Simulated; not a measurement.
Po, 84 electrons, occupied as [Hg] 6p4. Method: scalar-relativistic Kohn-Sham, PBE, spin-polarised, spherical densities, finite nucleus; open shells are filled with parallel spins first (spin-orbit coupling, left out, can overturn this in heavy ions); Fermi nuclear charge, rms radius 5.5628 fm; computed with a radial shooting solver on a logarithmic mesh with Libxc functionals.

Radial electron density D(r) = 4 pi r^2 rho(r):

```
   r/bohr * D(r) (the largest magnitude, 159, reaches the edge; | marks zero)
 0.001286 |      *
 0.001497 |       *
 0.001757 |         *
 0.002045 |           *
 0.002381 |              *
 0.002772 |                 *
 0.003227 |                    *
 0.003787 |                        *
 0.004409 |                           *
 0.005132 |                               *
 0.005975 |                                  *
 0.007011 |                                     *
 0.008162 |                                       *
 0.009502 |                                        *
  0.01106 |                                        *
  0.01288 |                                       *
  0.01511 |                                     *
  0.01759 |                                    *
  0.02048 |                                   *
  0.02384 |                                    *
  0.02798 |                                        *
  0.03257 |                                             *
  0.03792 |                                                  *
  0.04415 |                                                      *
  0.05139 |                                                      *
  0.06031 |                                                   *
  0.07021 |                                              *
  0.08174 |                                           *
  0.09516 |                                           *
   0.1117 |                                                *
     0.13 |                                                   *
   0.1513 |                                                 *
   0.1762 |                                         *
   0.2051 |                                 *
   0.2407 |                             *
   0.2802 |                               *
   0.3262 |                                  *
   0.3798 |                                 *
   0.4457 |                          *
   0.5188 |                  *
    0.604 |            *
   0.7031 |          *
   0.8186 |         *
   0.9606 |       *
    1.118 |     *
    1.302 |   *
    1.516 |  *
    1.779 | *
     2.07 |*
     2.41 |*
    2.806 |*
    3.267 *
    3.834 *
    4.463 *
    5.195 *
    6.048 *
    7.098 *
    8.263 *
    9.619 *
```

D(r) has 4 maxima, at r = 0.0101, 0.0482, 0.133, 0.340 bohr, and minima at 0.0198, 0.0851, 0.241 bohr, inside which lie 1.86, 10.92, 30.03 electrons.

Run time: the run behind this took 0.32 s on one thread (processor not recorded).
